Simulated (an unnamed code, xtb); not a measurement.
Final energies of C6H6S (drawn as S1C=CC=CC=C1), multiplicity 1 in kcal/mol relative to the start "flat start with 0.03 A of noise", each level at its own relaxed geometry (xtb for GFN2-xTB, else the unnamed code in def2-TZVP; the unnamed code runs restricted). Saddle points were followed down their imaginary modes. A star marks a level that ends at another structure (bonds, symmetry or shape) than PBE0-D3(BJ). An optimiser finds the nearest stationary point, so a lower structure may exist.

The structure taken as zero, at PBE0-D3(BJ)/def2-TZVP:

```xyz
13

S      0.0018    -1.7725     1.0508
C      1.3350    -1.1612     0.0756
C      1.5353     0.1376    -0.1679
C      0.6732     1.2340     0.2056
C     -0.6745     1.2331     0.2066
C     -1.5357     0.1357    -0.1656
C     -1.3334    -1.1628     0.0775
H      2.0200    -1.9079    -0.3131
H      2.4362     0.4050    -0.7172
H      1.1687     2.1844     0.3849
H     -1.1708     2.1830     0.3868
H     -2.4377     0.4020    -0.7136
H     -2.0181    -1.9104    -0.3104
```
Charge 0, spin multiplicity 1.

```json
[
 {"start": "flat, all ring bonds of one length, slightly longer", "ends at PBE0-D3(BJ) as": "same bonds (C2); against the zero: C–S 1.63 against 1.76 Å; C–C 1.33/1.46/1.48 against 1.34/1.35/1.44 Å; sorted bond angles differing by up to 16°; C–C–S–C torsions 25° against 61°", "GFN2-xTB": "0.0*", "PBE0-D3(BJ)": "35.5"},
 {"start": "flat start with 0.03 A of noise", "ends at PBE0-D3(BJ) as": "same bonds (Cs)", "GFN2-xTB": "0.0", "PBE0-D3(BJ)": "0.0"}
]
```

* flat, all ring bonds of one length, slightly longer, GFN2-xTB: same bonds (Cs); against PBE0-D3(BJ): C–S 1.77 against 1.63 Å; C–C 1.33/1.34/1.45 against 1.33/1.46/1.48 Å; sorted bond angles differing by up to 16°; C–C–C–S torsions 4° against 37°.
